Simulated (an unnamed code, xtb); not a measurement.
# C2H12AlNSi2: 4 structures ranked

4 gas-phase structures of C2H12AlNSi2, from a drawn sample of its isomers (lower ones may exist). Each was relaxed with GFN2-xTB; where two conformers were screened, the lower at r2SCAN-D4/def2-SVP is listed:

A. `C[CH2][AlH][N]([SiH3])[SiH3]`, a singlet
B. a singlet given by its coordinates
C. `C[SiH2][N]([AlH2])C[SiH3]`, a singlet
D. a singlet given by its coordinates

D (Å):

```json
{"atom": "C", "x (Å)": "1.1021", "y (Å)": "-2.7302", "z (Å)": "-0.9558"}
{"atom": "C", "x (Å)": "-0.1466", "y (Å)": "-2.3321", "z (Å)": "-0.1911"}
{"atom": "Al", "x (Å)": "2.3527", "y (Å)": "-0.8367", "z (Å)": "0.9825"}
{"atom": "N", "x (Å)": "0.9866", "y (Å)": "0.2423", "z (Å)": "0.4469"}
{"atom": "Si", "x (Å)": "-0.4477", "y (Å)": "-0.4536", "z (Å)": "-0.2456"}
{"atom": "Si", "x (Å)": "1.0767", "y (Å)": "1.9726", "z (Å)": "0.6453"}
{"atom": "H", "x (Å)": "1.9784", "y (Å)": "-2.1940", "z (Å)": "-0.5405"}
{"atom": "H", "x (Å)": "1.3035", "y (Å)": "-3.7988", "z (Å)": "-0.8809"}
{"atom": "H", "x (Å)": "1.0236", "y (Å)": "-2.4628", "z (Å)": "-2.0076"}
{"atom": "H", "x (Å)": "-0.0341", "y (Å)": "-2.6402", "z (Å)": "0.8524"}
{"atom": "H", "x (Å)": "-1.0040", "y (Å)": "-2.8738", "z (Å)": "-0.5882"}
{"atom": "H", "x (Å)": "-1.6444", "y (Å)": "-0.1068", "z (Å)": "0.5304"}
{"atom": "H", "x (Å)": "-0.6208", "y (Å)": "-0.0090", "z (Å)": "-1.6369"}
{"atom": "H", "x (Å)": "2.1948", "y (Å)": "-1.7582", "z (Å)": "2.2150"}
{"atom": "H", "x (Å)": "3.7638", "y (Å)": "-0.6393", "z (Å)": "0.3777"}
{"atom": "H", "x (Å)": "-0.0184", "y (Å)": "2.4249", "z (Å)": "1.5080"}
{"atom": "H", "x (Å)": "2.3845", "y (Å)": "2.2162", "z (Å)": "1.2718"}
{"atom": "H", "x (Å)": "0.9620", "y (Å)": "2.6291", "z (Å)": "-0.6592"}
```

Close contacts (Å): C1–C2 1.52, C2–Si5 1.90, Al3–N4 1.82, N4–Si5 1.74, N4–Si6 1.74, C1–H7 1.11, C1–H8 1.09, C1–H9 1.09, C2–H10 1.09, C2–H11 1.09, Al3–H7 2.07, Al3–H14 1.55, Al3–H15 1.55, Si5–H12 1.47, Si5–H13 1.47, Si6–H16 1.47, Si6–H17 1.47, Si6–H18 1.46.

B (Å):

```tsv
atom	x (Å)	y (Å)	z (Å)
C	-0.1687	-0.5012	-0.0350
C	-0.6142	1.8686	-2.3785
Al	1.0608	1.7160	-1.2090
N	-0.3055	0.9241	0.2287
Si	-0.2271	1.3264	1.9356
Si	-1.6267	1.6252	-0.8023
H	-1.0506	-1.0618	0.2868
H	0.7051	-0.9043	0.4783
H	-0.0278	-0.6615	-1.1095
H	-0.3236	2.7744	2.0350
H	1.0333	0.7822	2.4359
H	-1.3616	0.6691	2.5951
H	-2.0886	2.8159	-0.0898
H	-2.7019	0.6232	-0.7512
H	-0.8227	2.8441	-2.8250
H	-0.8718	1.1301	-3.1426
H	1.5072	3.0478	-0.5237
H	2.1408	0.6066	-1.3785
```

Close contacts (Å): C1–N4 1.46, C2–Al3 2.05, C2–Si6 1.89, Al3–N4 2.14, N4–Si5 1.76, N4–Si6 1.82, C1–H7 1.09, C1–H8 1.09, C1–H9 1.10, C2–H15 1.09, C2–H16 1.09, Al3–H17 1.56, Al3–H18 1.56, Si5–H10 1.45, Si5–H11 1.46, Si5–H12 1.47, Si6–H13 1.46, Si6–H14 1.47.

Task: Estimate their order in r2SCAN-D4/def2-SVP energy at these geometries, lowest first.

Result: Calculated order at r2SCAN-D4/def2-SVP: D (0.0), A (2.6), B (12.4), C (25.2) kcal/mol.

Energies above the lowest of each column, in kcal/mol; the last columns are at PBE-D3(BJ)/def2-SVP geometries and were run for some of them only (a dash: not run or not comparable):

```csv
structure,GFN2-xTB,HF/STO-3G,r2SCAN-D4/def2-SVP,PBE-D3(BJ)/def2-SVP,CCSD(T)/def2-SVP + ΔMP2/def2-TZVPP
D,0.0,3.7,0.0,0.0,0.0
A,14.2,0.0,2.6,2.3,2.6
B,17.8,3.2,12.4,12.1,16.9
C,25.0,18.0,25.2,–,–
```

CCSD(T)/def2-SVP + ΔMP2/def2-TZVPP puts D lowest of those it was run on; HF/STO-3G picks A. Some further structures that were screened fall inside this span and aren't listed. Flexible structures stand in one conformer each, not always the lowest. Frequencies (GFN2-xTB) were run for A, B, D alone. ΔMP2 is the change of the MP2 energy from the smaller to the larger basis.

Over these structures GFN2-xTB departs from r2SCAN-D4/def2-SVP by 4.3 kcal/mol on average once a common shift is removed. The r2SCAN-D4/def2-SVP energy: about 2.6 s on a shared host (unnamed code).

Hardware used for the timed runs behind this: 4 threads of Arm Neoverse V1. The machines were shared, and the unnamed code was a development build.
